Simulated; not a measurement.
Isolated molecules relaxed with PBE0-D4/def2-TZVP; ΔE leaves out vibrations. CCSD(T)/CBS adds triple-zeta CCSD(T) − MP2 to the extrapolated MP2 energy (def2 sets, frozen cores). This one scheme is used for every species. DFT in def2-TZVPP. B3LYP here is the variant with VWN-RPA as its local correlation; programs differ in this. For Ge outer-core shells are correlated without core-valence functions, which leaves a few kJ/mol of doubt a bond. Scalar relativity is left out up to krypton.

Reaction (redistribution): `[CH3][Ge]([F])([SiH3])[Cl]` + `[CH3][AlH2]` → `[AlH2][SiH3]` + `[CH3][Ge]([CH3])([F])[Cl]`

```json
{"level": "r2SCAN-D4", "ΔE (kJ/mol)": "9.8", "difference from CCSD(T)/CBS": "3.4"}
{"level": "PBE0-D4", "ΔE (kJ/mol)": "6.0", "difference from CCSD(T)/CBS": "-0.4"}
{"level": "B3LYP-D4", "ΔE (kJ/mol)": "13.4", "difference from CCSD(T)/CBS": "7.0"}
{"level": "ωB97M-V", "ΔE (kJ/mol)": "12.9", "difference from CCSD(T)/CBS": "6.5"}
{"level": "B2PLYP", "ΔE (kJ/mol)": "9.9", "difference from CCSD(T)/CBS": "3.5"}
{"level": "PBE", "ΔE (kJ/mol)": "8.2", "difference from CCSD(T)/CBS": "1.8"}
{"level": "r2SCAN", "ΔE (kJ/mol)": "9.6", "difference from CCSD(T)/CBS": "3.2"}
{"level": "PBE0", "ΔE (kJ/mol)": "5.2", "difference from CCSD(T)/CBS": "-1.2"}
{"level": "B3LYP", "ΔE (kJ/mol)": "12.0", "difference from CCSD(T)/CBS": "5.6"}
{"level": "MP2/def2-TZVPP", "ΔE (kJ/mol)": "6.6", "difference from CCSD(T)/CBS": "0.2"}
{"level": "CCSD/def2-TZVPP", "ΔE (kJ/mol)": "1.5", "difference from CCSD(T)/CBS": "-4.9"}
{"level": "CCSD(T)/def2-TZVPP", "ΔE (kJ/mol)": "2.1", "difference from CCSD(T)/CBS": "-4.3"}
{"level": "HF/def2-QZVPP", "ΔE (kJ/mol)": "3.4", "difference from CCSD(T)/CBS": "-3.0"}
{"level": "SCS-MP2/def2-QZVPP", "ΔE (kJ/mol)": "8.1", "difference from CCSD(T)/CBS": "1.7"}
{"level": "MP2/CBS(def2)", "ΔE (kJ/mol)": "11.0", "difference from CCSD(T)/CBS": "4.6"}
{"level": "CCSD/CBS(def2)", "ΔE (kJ/mol)": "5.8", "difference from CCSD(T)/CBS": "-0.6"}
{"level": "CCSD(T)/CBS", "ΔE (kJ/mol)": "6.4", "difference from CCSD(T)/CBS": "0"}
```

Largest T1 diagnostic among the species: 0.012.

CCSD(T)/CBS has its own doubt, a few kJ/mol and more with outer-core shells, so smaller differences from it don't rank the levels.

Wall times of runs on species here (7 to 11 atoms): PBE0-D4/def2-TZVPP single point (4 runs), 1.2 to 5.5 s each on 2 threads, plus one NVIDIA H100 GPU for one of the runs; MP2/def2-QZVPP single point (2 runs), 3 to 3.5 s each on one NVIDIA H100 GPU, with 2 threads; wB97M-V/def2-TZVPP single point (4 runs), 2.9 to 20 s each on 2 threads, plus one NVIDIA H100 GPU for one of the runs; CCSD(T)/def2-QZVPP single point (2 runs), 3.9 s to 6.2 min each on 2 threads, plus one NVIDIA H100 GPU for one of the runs. The processor was AMD EPYC 7R13 (where recorded). Some hosts and some GPUs were shared with other jobs. The program was a development build.
